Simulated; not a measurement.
Species: C$_{10}$H$_{8}$N$_{2}$, SMILES `c1cc(-c2ccncc2)ccn1` with one electron removed (charge 1, multiplicity 2).

Task: Give a relaxed geometry from B3LYP-D3(BJ)/def2-SVP.

Result: This is not unique; one that fits is the end point of this relaxation, one of several conformers (outside a Z-matrix the atoms follow the SMILES, hydrogens last).
Z-matrix (Å, degrees):
```
C
C 1 1.4022
H 2 1.0913 1 121.91
C 1 1.4022 2 118.95 3 -179.65
H 4 1.0913 1 121.91 2 -179.65
C 2 1.4028 3 119.23 1 179.77
N 6 1.3184 2 119.37 3 179.04
C 7 1.3184 6 124.58 2 0.60
H 6 1.0956 7 118.69 8 -178.21
H 8 1.0956 7 118.69 6 -178.21
C 1 1.4923 2 120.52 3 0.35
C 11 1.4022 1 120.52 2 -132.89
H 12 1.0913 11 121.91 1 0.35
C 11 1.4022 12 118.95 13 -179.65
H 14 1.0913 11 121.91 12 -179.65
C 12 1.4028 13 119.23 11 179.77
N 16 1.3184 12 119.37 13 179.04
C 17 1.3184 16 124.58 12 0.60
H 18 1.0956 17 118.69 16 -178.21
H 16 1.0956 17 118.69 18 -178.21
```
